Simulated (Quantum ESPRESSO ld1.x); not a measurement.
Results of a calculation; reference values are marked as such.
Question: Excited configurations of Cm I: one electron is placed in a higher orbital outside [Rn] 5f7 7s2. The ground configuration is [Rn] 5f7 6d1 7s2. Level of theory: scalar-relativistic Kohn-Sham, LDA (Slater exchange, VWN5 correlation), spin-polarised, spherical densities, point nucleus; open shells are filled with parallel spins first (ld1.x of Quantum ESPRESSO 7.5). Excitation = E - E(ground); binding = E(ion) - E, where the ion is the core of charge +1; n* = 1/sqrt(2 binding) in atomic units, and the quantum defect is n - n*.

| outer orbital | excitation (eV) | binding (eV) | n* | quantum defect | eigenvalue (eV) | <r> (bohr) |
|---|---|---|---|---|---|---|
| 6f | 4.899 | 0.959 | 3.767 | 2.233 | -0.454 | 16.21 |
| 7d | 4.259 | 1.599 | 2.917 | 4.083 | -0.787 | 10.67 |
| 7f | 5.187 | 0.671 | 4.501 | 2.499 | -0.385 | 27.41 |

Estimate the row for 7p.

Answer: excitation (eV) 1.741; binding (eV) 4.117; n* 1.818; quantum defect 5.182; eigenvalue (eV) -2.213; <r> (bohr) 5.238. The Delta-SCF ionisation energy is 5.858 eV (NIST Atomic Spectra Database: 5.992 eV, measured). Self-interaction in the functional shifts the binding energies and quantum defects, so they are the method's values and not measured ones. Open shells are spherical and high-spin; term and fine-structure splittings are not resolved. Spin-orbit splitting is averaged out at the scalar-relativistic level.

Beside tabulated values, note that scalar-relativistic runs lack spin-orbit coupling.

Time and hardware: 6 timed runs behind this needed 2.2 to 2.8 s of wall time each (median 2.3 s), on one thread (processor not recorded).
